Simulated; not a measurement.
Energy profile

The step: C₃H₉B ([CH3][B]([CH3])[CH3]) + C₃H₆ (C=CC) → C₆H₁₅B ([CH3][B]([CH3])[CH2][CH]([CH3])[CH3]); bonds formed: B1–C5, C2–C6; bonds broken: B1–C2 (atoms numbered as in the saddle structure below).

```csv
atom,x (Å),y (Å),z (Å)
B1,-0.1383,-0.0483,-0.7453
C2,1.1121,0.8940,0.2712
C3,0.7396,-0.6611,-1.9365
C4,-1.1682,1.1397,-1.0476
C5,-0.8411,-1.2428,0.1434
C6,0.1853,-0.7406,1.0086
C7,-0.1895,-0.1345,2.3247
H8,0.6475,1.6730,0.8705
H9,2.0191,0.5400,0.7601
H10,1.4348,1.3362,-0.6729
H11,0.0972,-1.1998,-2.6412
H12,1.4971,-1.3752,-1.5918
H13,1.2674,0.1132,-2.5063
H14,-0.6797,1.9983,-1.5234
H15,-1.6814,1.5140,-0.1547
H16,-1.9456,0.7837,-1.7321
H17,-0.6846,-2.2267,-0.2837
H18,-1.8645,-1.0361,0.4406
H19,1.1013,-1.3208,1.0164
H20,-1.0273,0.5564,2.2114
H21,0.6377,0.3854,2.8100
H22,-0.5190,-0.9481,2.9786
```

Electronic energies by CCSD(T) at an estimated basis limit (MP2 extrapolated from triple and quadruple zeta, plus CCSD(T) − MP2 in triple zeta), on PBE0-D4/def2-TZVP structures; C6H15B, closed shell; no counterpoise correction. Program: an electronic-structure code. Basis: def2-TZVPP and def2-QZVPP. Cores are frozen in the correlated methods. Extrapolation: Hartree–Fock as exp(−7.88 √X), correlation as X^−2.97.

(1) Give the profile in eV, counted from the separated reactants. (Judge from chemistry; the value comes from the calculation.)

T1 diagnostic: at most 0.011.

Results:

(1) The calculation gives:
```tsv
point	eV
separated: C3H9B (linked as [CH3][B]([CH3])[CH3]; B1, C2, C3, C4, H8, H9, H10, H11, H12, H13, H14, H15, H16; singlet) + C3H6 (linked as [CH2][CH][CH3]; C5, C6, C7, H17, H18, H19, H20, H21, H22; singlet)	0.000
start structure	-0.138
saddle	1.008
end structure	-0.994
```

For scale, one of the runs: CCSD(T)/def2-TZVPP, 427 basis functions, launched by `dft run in.yaml --threads 4 --pin off --events-out ev --progress --plain --max-ram 66560MiB --backend cuda --devices 0, --max-vram 37GiB`. Time: 37 s of wall clock on 4 CPU threads of an AMD EPYC 7R13 and a share of one NVIDIA H100; the host was shared. Peak host memory: 0.89 GiB.
